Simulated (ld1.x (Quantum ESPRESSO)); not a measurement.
# Logarithmic derivatives: radium (Ra), TM

ld1.x (Quantum ESPRESSO) 7.5 input, shortened:

```
&input
   title='Ra', zed=88., rel=2, dft='PZ', iswitch=3,
   config='[Rn] 6d0 7s2 7p0', rel_dist='average'
 /
 &inputp
   pseudotype=2, tm=.true., lloc=0,
   nlcc=.true., new_core_ps=.true.
 /
3
7P  2  1   0.00   0.00  4.20  4.20  0.0
6D  3  2   0.00   0.00  3.95  3.95  0.0
7S  1  0   2.00   0.00  3.10  3.10  0.0
 &test
   configts(1)='6d0 7s2 7p0'
 /
```

Open shells are filled in proportion to 2j + 1 (rel_dist='average').

The phase is arctan(r·u′/u) with u = r·R(r), unwrapped; energies in Ry, scanned from -2 to 5 Ry. A pole is an energy at which the radial function vanishes at the test radius. The pseudo phase is shifted by a multiple of π to meet the all-electron one at the reference energy, and phase errors are pseudo minus all-electron; the curves can meet again beyond the range given. Levels narrower than the energy grid can be missing from the lists of poles.

| channel | radius (bohr) | reference energy (Ry) | poles, all-electron | poles, pseudo | unbroken range about the reference energy with phases within 0.05 rad | phase error 1 Ry above the reference energy (rad) |
| --- | --- | --- | --- | --- | --- | --- |
| s | 4.56 | -0.25 | 0.42, 3.53 | 0.25, 0.91, 4.05 | below 0.2 | -2.986 |
| p1/2 | 4.56 | -0.10 | -1.52, 0.95, 4.21 | 0.86, 3.66 | -1.4 to 1.5 | -0.025 |
| p3/2 | 4.56 | -0.07 | -1.08, 1.27, 4.70 | 0.91 | -0.9 to 0.1 | -0.091 |
| d3/2 | 4.56 | -0.12 | 0.17, 2.45 | 0.17, 2.75 | below 0.8 | +0.073 |
| d5/2 | 4.56 | -0.10 | 0.22, 2.54 | 0.23, 2.82 | below 0.9 | +0.049 |

Phases in the p3/2 channel:

```csv
E (Ry),all-electron,pseudo
-2.00,1.397,-1.734
-1.76,1.379,-1.745
-1.52,1.352,-1.759
-1.28,1.272,-1.776
-1.04,-1.673,-1.800
-0.80,-1.794,-1.833
-0.56,-1.864,-1.885
-0.32,-1.970,-1.979
-0.08,-2.211,-2.211
0.16,-3.057,-3.143
0.40,-4.159,-4.290
0.64,-4.483,-4.581
0.88,-4.609,-4.700
1.12,-4.680,-4.777
1.36,-4.730,-4.843
1.60,-4.774,-4.920
1.84,-4.819,-5.033
2.08,-4.878,-5.260
2.32,-4.974,-5.893
2.56,-5.202,-6.952
2.80,-6.164,-7.397
3.04,-7.325,-7.566
3.28,-7.597,-7.652
3.52,-7.699,-7.705
3.76,-7.753,-7.741
4.00,-7.789,-7.768
4.24,-7.815,-7.789
4.48,-7.837,-7.806
4.72,-7.855,-7.822
4.96,-7.873,-7.836
```

Cost: the calculation behind this took 1.8 s on one thread (processor not recorded).
